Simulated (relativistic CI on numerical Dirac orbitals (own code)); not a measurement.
# Calculated levels, Es XII

These numbers are calculated, not measured: Dirac-Coulomb-Breit CI, separate exchange-only KLI orbitals for each configuration, model QED, unscaled Slater integrals (own radial code, finite nucleus).

Configuration list (outside the closed core [Xe] 4f14 5d10): 5f⁶6s²6p², 5f⁸6s², 5f⁸6s6p, 5f⁷6s²7s, 5f⁶6s²7s². The list is cut by size and lacks configurations that can hold low levels.

| No. | Configuration | Term | J | E (cm⁻¹) | % | Next component (%) |
| --- | --- | --- | --- | --- | --- | --- |
| 41 | 5f⁶(5I)6p²(1S) | ⁵I | 8 | 72103.5 | 24 | 14 ³K |
| 42 | 5f⁶6s²6p² | ⁵G | 2 | 72317.9 | 14 | 11 ⁵F |
| 43 | 5f⁶(5H)6p²(1S) | ⁵H | 3 | 72784.7 | 18 | 13 ⁵G |
| 44 | 5f⁶(3O)6p²(1S) | ³O | 10 | 74254.9 | 22 | 15 ⁵L |
| 45 | 5f⁶(5H)6p²(1S) | ⁵H | 5 | 74564.7 | 19 | 13 ³H |
| 46 | 5f⁶(5D)6p²(1S) | ⁵D | 3 | 75272.2 | 11 | 10 ⁵F |
| 47 | 5f⁶(5H)6p²(1S) | ⁵H | 4 | 76318.5 | 13 | 9 ⁵I |
| 48 | 5f⁶(5H)6p²(1S) | ⁵H | 6 | 76982.9 | 12 | 12 ⁵G |
| 49 | 5f⁶(5F)6p²(1S) | ⁵F | 5 | 77564.8 | 15 | 10 ⁵G |
| 50 | 5f⁶(5G)6p²(1S) | ⁵G | 6 | 77679.0 | 12 | 12 ³K |
| 51 | 5f⁶(3P)6p²(3P) | ⁵D | 1 | 78117.0 | 32 | 19 ³P |
| 52 | 5f⁶(3N)6p²(1S) | ³N | 9 | 78994.9 | 21 | 12 ⁵O |
| 53 | 5f⁶(3M)6p²(1S) | ³M | 8 | 79871.3 | 21 | 13 ⁵N |
| 54 | 5f⁶(5I)6p²(1S) | ⁵I | 7 | 80278.9 | 16 | 15 ⁵K |
| 55 | 5f⁶(5P)6p²(1S) | ⁵P | 1 | 80337.9 | 20 | 17 ⁷D |
| 56 | 5f⁶(5G)6p²(1S) | ⁵G | 5 | 81010.2 | 12 | 11 ³I |
| 57 | 5f⁶(5D)6p²(1S) | ⁵D | 4 | 81182.9 | 23 | 14 ³F |
| 58 | 5f⁶(3O)6p²(1S) | ³O | 11 | 82403.6 | 24 | 18 ³N |
| 59 | 5f⁶(5H)6p²(1S) | ⁵H | 3 | 83022.9 | 15 | 11 ³G |
| 60 | 5f⁶(5H)6p²(1S) | ⁵H | 7 | 83088.2 | 17 | 14 ³I |
| 61 | 5f⁶(5K)6p²(1S) | ⁵K | 9 | 83665.9 | 25 | 13 ⁷I |
| 62 | 5f⁶(3H)6p²(1S) | ³H | 4 | 84196.4 | 13 | 12 ⁵G |
| 63 | 5f⁶(3O)6p²(1S) | ³O | 12 | 85163.4 | 32 | 15 ⁵N |
| 64 | 5f⁶(3H)6p²(1S) | ³H | 4 | 85929.1 | 19 | 17 ⁵I |
| 65 | 5f⁶(5D)6p²(1S) | ⁵D | 2 | 86360.5 | 13 | 12 ⁵G |
| 66 | 5f⁶(3K)6p²(1S) | ³K | 6 | 86406.7 | 20 | 12 ⁵I |
| 67 | 5f⁶(3K)6p²(1S) | ³K | 7 | 86946.4 | 16 | 12 ³I |
| 68 | 5f⁶(5D)6p²(1S) | ⁵D | 0 | 87141.2 | 40 | 28 ⁷F |
| 69 | 5f⁶(3I)6p²(1S) | ³I | 5 | 87315.2 | 16 | 13 ⁵K |
| 70 | 5f⁶(5G)6p²(1S) | ⁵G | 3 | 87657.5 | 20 | 17 ³G |
| 71 | 5f⁶(3M)6p²(1S) | ³M | 8 | 87800.9 | 25 | 16 ⁵N |
| 72 | 5f⁶(3K)6p²(1S) | ³K | 6 | 88359.6 | 16 | 11 ³I |
| 73 | 5f⁶(3H)6p²(1S) | ³H | 5 | 88874.8 | 12 | 10 ³G |
| 74 | 5f⁶(3H)6p²(1S) | ³H | 4 | 89041.9 | 18 | 14 ⁵I |
| 75 | 5f⁶(5D)6p²(1S) | ⁵D | 2 | 89593.1 | 14 | 12 ⁵F |
| 76 | 5f⁶(3N)6p²(1S) | ³N | 10 | 89976.0 | 23 | 19 ³M |
| 77 | 5f⁶(3F)6p²(1S) | ³F | 3 | 90093.6 | 12 | 12 ³D |
| 78 | 5f⁶(3L)6p²(1S) | ³L | 7 | 90744.0 | 15 | 13 ³K |
| 79 | 5f⁶(3G)6p²(1S) | ³G | 5 | 90967.8 | 18 | 13 ³H |
| 80 | 5f⁶(1G)6p²(3P) | ³H | 4 | 91698.3 | 16 | 10 ⁵I |
| 81 | 5f⁶(3K)6p²(1S) | ³K | 8 | 91889.6 | 19 | 16 ⁵I |
| 82 | 5f⁶(3F)6p²(1S) | ³F | 2 | 92055.0 | 17 | 14 ⁵G |
| 83 | 5f⁶(3I)6p²(1S) | ³I | 6 | 92195.4 | 16 | 14 ³H |
| 84 | 5f⁶(5P)6p²(1S) | ⁵P | 3 | 92705.6 | 12 | 11 ³D |
| 85 | 5f⁶(3M)6p²(1S) | ³M | 9 | 93091.8 | 24 | 12 ³L |

Energies count from the lowest computed level. Percentages are summed over parent terms; the parents shown are those of the largest component, closed shells are left out there.

The mean weight of the leading LS term, summed over parents, in these 45 levels is 19 %, and that of the leading jj configuration (from the same eigenvectors) 60 %, so jj coupling describes them better and the LS labels are nominal.

At this charge energies of transitions that change n are usually good to better than 1 %, and those within a shell (Δn = 0) to a few per cent. Terms inside the open d or f shell come out 10 to 20 % too wide with unscaled integrals. Levels and lines within the n = 5 or 6 shells can be off by up to 10 % or somewhat more, and those that change n by about 2 %, since core polarisation is missing.

LS names give the leading component of a level, which can be under half, so a name can repeat, a term be missing and a line seem to break the LS rules.

Time and hardware: the run behind this needed 40 s on one thread (processor not recorded).
